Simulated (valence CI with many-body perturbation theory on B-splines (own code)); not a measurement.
**Fl32+: E2, M1 decay**

Method: configuration interaction combined with many-body perturbation theory (CI+MBPT): four valence electrons over a frozen Dirac-Fock core [Xe] 4f14 5d10, a basis of 7 s, 7 p, 7 d, 7 f, 4 g, 2 h functions for each j, with the one-electron correlation potential Σ1 (screened to all orders), the two-electron term Σ2, the three-electron term Σ3, Breit, model QED; selected single and double excitations, second order for the rest, scaled by the run's own slope (own B-spline code, finite nucleus).

The last digits are not significant, and no measured levels were compared; by estimate large intervals hold to a few tenths of a per cent, small ones and those within an open d or f shell to about a per cent. The start configuration was taken from a lighter ion of the sequence.

Lines 1 to 50 of 120 in falling wavelength, among levels below 407890 cm⁻¹, chosen from the decays that carry over 1 % of a level's rate. Wavelengths and rates use the calculated energies. Electric multipoles are in the length gauge, E1 and E2 with the static RPA response of the core. Weak lines are less certain than strong ones. Lines between different terms over intervals too small for the method are left out, as are lines whose strength nearly cancels. Where a level lies close to another of its J and parity, the split of strength between their lines is uncertain.

Levels are named by their leading jj configuration (3d3/2^4 stands for four electrons in 3d with j = 3/2), which in mixed levels can hold well under half, so a name can repeat and another be missing. Letters in brackets count levels of one name in rising energy.

```tsv
λ vac (Å)	Upper	Lower	Type	A (s⁻¹)	Branch %
33090	(5f5/2^3 5f7/2) J=8	(5f5/2^3 5f7/2) J=7	M1	2.29e-01	100.0
22410	(5f5/2^3 5f7/2) J=7	(5f5/2^3 5f7/2) J=6 [a]	M1	1.36e+00	100.0
9043	(5f5/2^3 5f7/2) J=5 [c]	(5f5/2^3 5f7/2) J=4 [c]	M1	1.33e+01	1.0
8351	(5f5/2^3 5f7/2) J=3 [c]	(5f5/2^3 5f7/2) J=4 [c]	M1	2.39e+01	2.4
7602	(5f5/2^3 6s) J=5	(5f5/2^3 6s) J=4	M1	6.02e+01	1.5
5294	(5f5/2^2 5f7/2^2) J=5 [b]	(5f5/2^2 5f7/2^2) J=4 [a]	M1	1.07e+02	1.1
4919	(5f5/2^3 5f7/2) J=6 [a]	(5f5/2^3 5f7/2) J=5 [a]	M1	1.93e+02	99.5
4835	(5f5/2^3 5f7/2) J=2 [c]	(5f5/2^3 5f7/2) J=1 [b]	M1	1.59e+02	9.0
4727	(5f5/2^4) J=2	(5f5/2^4) J=4	E2	9.06e-03	100.0
4554	(5f5/2^3 5f7/2) J=5 [b]	(5f5/2^3 5f7/2) J=6 [a]	M1	2.65e+01	2.4
4444	(5f5/2^2 5f7/2^2) J=8 [b]	(5f5/2^2 5f7/2^2) J=7 [a]	M1	9.56e+01	2.7
3762	(5f5/2^3 5f7/2) J=4 [b]	(5f5/2^3 5f7/2) J=3 [b]	M1	1.91e+02	26.3
3486	(5f5/2^3 5f7/2) J=5 [c]	(5f5/2^3 5f7/2) J=4 [b]	M1	1.92e+02	14.4
3442	(5f5/2^3 5f7/2) J=4 [c]	(5f5/2^3 5f7/2) J=5 [b]	M1	8.38e+01	4.5
3415	(5f5/2^3 5f7/2) J=5 [b]	(5f5/2^3 5f7/2) J=4 [a]	M1	1.70e+02	15.6
3378	(5f5/2^3 5f7/2) J=3 [c]	(5f5/2^3 5f7/2) J=4 [b]	M1	1.45e+01	1.5
3356	(5f5/2^3 5f7/2) J=4 [b]	(5f5/2^3 5f7/2) J=3 [a]	M1	3.05e+01	4.2
2683	(5f5/2^2 5f7/2^2) J=6 [b]	(5f5/2^2 5f7/2^2) J=6 [a]	M1	9.80e+01	1.6
2495	(5f5/2^2 5f7/2^2) J=6 [b]	(5f5/2^3 5f7/2) J=6 [b]	M1	7.87e+01	1.3
2493	(5f5/2^3 5f7/2) J=5 [c]	(5f5/2^3 5f7/2) J=5 [b]	M1	5.70e+01	4.3
2456	(5f5/2^3 5f7/2) J=4 [b]	(5f5/2^3 5f7/2) J=4 [a]	M1	3.33e+01	4.6
2365	(5f5/2^3 5f7/2) J=5 [b]	(5f5/2^3 5f7/2) J=5 [a]	M1	1.25e+02	11.4
2310	(5f5/2^2 5f7/2^2) J=2 [b]	(5f5/2^3 5f7/2) J=1 [b]	M1	1.28e+02	1.0
2262	(5f5/2^3 5f7/2) J=4 [c]	(5f5/2^3 5f7/2) J=3 [b]	M1	1.09e+03	58.5
2179	(5f5/2^4) J=0	(5f5/2^4) J=2	E2	1.94e+00	100.0
2121	(5f5/2^2 5f7/2^2) J=4 [c]	(5f5/2^3 5f7/2) J=4 [c]	M1	5.35e+02	3.6
2024	(5f5/2^3 5f7/2) J=2 [c]	(5f5/2^3 5f7/2) J=2 [b]	M1	3.85e+02	21.8
2012	(5f5/2^3 5f7/2) J=3 [c]	(5f5/2^3 5f7/2) J=2 [b]	M1	9.71e+01	9.7
1989	(5f5/2^2 5f7/2^2) J=0 [a]	(5f5/2^3 5f7/2) J=1 [b]	M1	5.72e+02	13.0
1987	(5f5/2^3 5f7/2) J=6 [b]	(5f5/2^3 5f7/2) J=7	M1	9.83e+01	2.0
1862	(5f5/2^3 5f7/2) J=4 [b]	(5f5/2^3 5f7/2) J=5 [a]	M1	4.03e+01	5.6
1828	(5f5/2^2 5f7/2^2) J=5 [a]	(5f5/2^3 5f7/2) J=5 [b]	M1	1.76e+03	12.3
1825	(5f5/2^3 5f7/2) J=6 [b]	(5f5/2^3 5f7/2) J=6 [a]	M1	1.75e+02	3.5
1789	(5f5/2^3 5f7/2) J=2 [c]	(5f5/2^3 5f7/2) J=3 [b]	M1	4.39e+01	2.5
1786	(5f5/2^2 5f7/2^2) J=4 [b]	(5f5/2^3 5f7/2) J=4 [b]	M1	6.96e+02	6.6
1780	(5f5/2^3 5f7/2) J=3 [c]	(5f5/2^3 5f7/2) J=3 [b]	M1	3.03e+02	30.3
1736	(5f5/2^2 5f7/2^2) J=6 [a]	(5f5/2^3 5f7/2) J=6 [a]	M1	1.41e+03	10.1
1716	(5f5/2^3 5f7/2) J=2 [c]	(5f5/2^3 5f7/2) J=2 [a]	M1	2.20e+02	12.4
1714	(5f5/2^3 5f7/2) J=4 [c]	(5f5/2^3 5f7/2) J=4 [a]	M1	3.09e+02	16.5
1707	(5f5/2^3 5f7/2) J=3 [c]	(5f5/2^3 5f7/2) J=2 [a]	M1	4.33e+02	43.2
1698	(5f5/2^3 5f7/2) J=1 [b]	(5f5/2^4) J=0	M1	5.45e+03	90.5
1692	(5f5/2^3 5f7/2) J=2 [c]	(5f5/2^3 5f7/2) J=3 [a]	M1	1.45e+02	8.2
1691	(5f5/2^3 5f7/2) J=1 [a]	(5f5/2^4) J=2	M1	4.24e+03	100.0
1683	(5f5/2^3 5f7/2) J=3 [c]	(5f5/2^3 5f7/2) J=3 [a]	M1	1.58e+01	1.6
1611	(5f5/2^3 5f7/2) J=5 [c]	(5f5/2^3 5f7/2) J=6 [a]	M1	6.57e+01	4.9
1580	(5f5/2^2 5f7/2^2) J=7 [a]	(5f5/2^3 5f7/2) J=7	M1	3.55e+03	36.5
1573	(5f5/2^3 5f7/2) J=5 [a]	(5f5/2^4) J=4	M1	9.62e+03	100.0
1559	(5f5/2^2 5f7/2 6s) J=6 [a]	(5f5/2^3 6s) J=5	M1	9.47e+03	72.2
1544	(5f5/2^2 5f7/2^2) J=4 [c]	(5f5/2^3 5f7/2) J=4 [b]	M1	3.91e+02	2.7
1535	(5f5/2^2 5f7/2^2) J=3 [b]	(5f5/2^3 5f7/2) J=4 [b]	M1	1.84e+03	28.1
```

Cost: the run behind this took 2.9 min on one thread of Intel Xeon at 2.3 GHz. The host was shared, so the time is rough.
